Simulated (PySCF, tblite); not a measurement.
Compound: 2-fluorophenol, C6H5FO.
Z-matrix (Å and degrees, GFN2-xTB geometry), rows numbered from 1:
```
O 
C   1  1.3540
C   2  1.3907  1  120.13
C   3  1.3826  2  120.26  1  -179.99
C   4  1.3851  3  120.82  2    -0.03
C   5  1.3846  4  119.87  3     0.02
C   6  1.3780  5  118.76  4     0.03
F   7  1.3630  2  117.53  1     0.03
H   1  0.9672  2  109.48  3  -179.90
H   3  1.0780  2  118.33  1    -0.02
H   4  1.0792  3  119.32  2   179.94
H   5  1.0785  4  120.38  3   179.98
H   6  1.0783  5  121.88  4   179.98
```

Method: PBE0/pcSseg-1 in PySCF (dipole) on a GFN2-xTB geometry, gas phase.

Take the most abundant isotopes and a rigid rotor. The values belong to one conformer with, in the numbering `[OH:1][c:2]1[cH:3][cH:4][cH:5][cH:6][c:7]1[F:8]`, H–O1–C2–C3 180°.

Problem. What are A, B and C (cm⁻¹)?

Solution. Ia = 151.12, Ib = 224.92, Ic = 376.04 u·Å²; 505379 MHz·u·Å²/I gives 3344, 2247 and 1344 MHz, that is A = 0.11155, B = 0.07495, C = 0.04483 cm⁻¹.

Problem. What kind of rotor is it?

Solution. An asymmetric top. Ray's parameter κ = (2B − A − C)/(A − C) = -0.097; −1 is the prolate and +1 the oblate limit.

Problem. Is it planar, by Δ = Ic − Ia − Ib?

Solution. Planar: Δ = Ic − Ia − Ib = 0.00 u·Å². For a rigid frame Δ = −2 Σ m c², so it vanishes when all atoms lie in the ab plane; here none is more than 0.01 Å from it.

Problem. Where do the levels up to J = 2 lie, in MHz?

Solution. Above 0(0,0):
J = 1: 1(0,1) 3591, 1(1,1) 4688, 1(1,0) 5591
J = 2: 2(0,2) 10400, 2(1,2) 10967, 2(1,1) 13676, 2(2,1) 16968, 2(2,0) 17340

Problem. Which lines would a microwave search look for?

Solution. The dipole components are |μa| = 0.60 D, |μb| = 0.42 D, |μc| = 0.00 D; the mirror of this Cs structure is the ab plane, so μc vanishes by symmetry and there are no c-type lines. Intensities carry the squares of the components, which stand as 1.00 : 0.49 (a : b). Some lines, for components of 0.1 D or more:

```tsv
type	branch	J(Ka,Kc)	MHz	lower level (cm⁻¹)
a	Q	1(1,0) ← 1(1,1)	903	0.156
a	Q	3(2,1) ← 3(2,2)	1574	0.925
a	Q	3(1,2) ← 3(1,3)	5311	0.673
b	R	3(1,2) ← 2(2,1)	8529	0.566
b	R	3(1,3) ← 2(0,2)	9785	0.347
b	Q	5(4,2) ← 5(3,3)	10675	2.304
b	R	2(2,1) ← 1(1,0)	11377	0.187
a	R	3(1,2) ← 2(1,1)	11821	0.456
a	R	4(0,4) ← 3(0,3)	12177	0.666
b	R	2(2,0) ← 1(1,1)	12652	0.156
b	R	4(1,3) ← 3(2,2)	12845	0.925
b	R	3(3,1) ← 2(2,0)	18344	0.578
b	R	4(3,2) ← 3(2,1)	21262	0.978
b	R	4(4,0) ← 3(3,1)	25333	1.190
b	R	4(2,2) ← 3(1,3)	25352	0.673
b	R	5(3,2) ← 4(2,3)	29379	1.394
b	R	5(5,0) ← 4(4,1)	31973	2.034
b	R	5(2,3) ← 4(1,4)	33423	1.075
```

Problem. Estimate the classical rotational partition function at 50 K, 100 K and 200 K.

Solution. Point group Cs, symmetry number σ = 1; q = (√π/σ)·√((kT/h)³/(ABC)), k/h = 20836.6 MHz/K: 18800 at 50 K, 53000 at 100 K, 150000 at 200 K.

Its GFN2-xTB frequencies are all real (lowest 175 cm⁻¹). No vibrational averaging or centrifugal distortion is included, and the geometry carries the error of its method.

Wall times with 13 atoms in the input: PBE0/pcSseg-1 NMR shielding in PySCF, 22 s, on one thread of Arm Neoverse V1. The times give a sense of scale. The hosts were shared, so the times are rough.
